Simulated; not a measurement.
Sn III, configuration [Kr] 4d10 5s2.

Method: scalar-relativistic Kohn-Sham, BLYP, spin-polarised, spherical densities, finite nucleus; Fermi nuclear charge, rms radius 4.6519 fm; computed with a radial shooting solver on a logarithmic mesh with Libxc functionals.

Energy parts (eV):
| part | energy |
|---|---|
| total | -168082.168 |
| kinetic | 175489.969 |
| electron-nucleus | -405593.999 |
| Hartree | 66510.210 |
| exchange-correlation | -4488.349 |

Orbitals (lengths in bohr, moments of r in powers of bohr; r(max) is where P^2 peaks; r(90%) holds 90 % of the orbital's charge):
orbital,occ.,eigenvalue (eV),<r^4>,r(90%),r(max),<r^2>
1s,2,-29034.56,3.405e-06,0.0522,0.01878,0.001143
2s,2,-4398.041,0.0005924,0.194,0.1061,0.01857
2p,6,-3950.448,0.0004260,0.178,0.08493,0.01466
3s,2,-862.4588,0.02648,0.499,0.3076,0.1317
3p,6,-716.1965,0.02802,0.507,0.3009,0.1324
3d,10,-490.8699,0.02550,0.496,0.2510,0.1175
4s,2,-151.1429,0.8557,1.18,0.7452,0.7576
4p,6,-106.9155,1.247,1.30,0.7878,0.8960
4d,10,-43.0053,3.654,1.70,0.8858,1.415
5s,2,-26.1504,46.51,3.23,1.945,5.555
5p,0,-17.8864,101.9,3.94,2.315,8.146

The highest occupied level is 5s at -26.150 eV. For comparison, the ionisation energy in NIST's Atomic Spectra Database is 30.506 eV (measured). In exact Kohn-Sham theory the highest level is minus the ionisation energy, but local and semilocal functionals leave it too shallow, through self-interaction and a potential that decays too fast; potentials with the right tail come closer.

Run time: the calculation behind this took 0.22 s of wall time on one thread (processor not recorded).
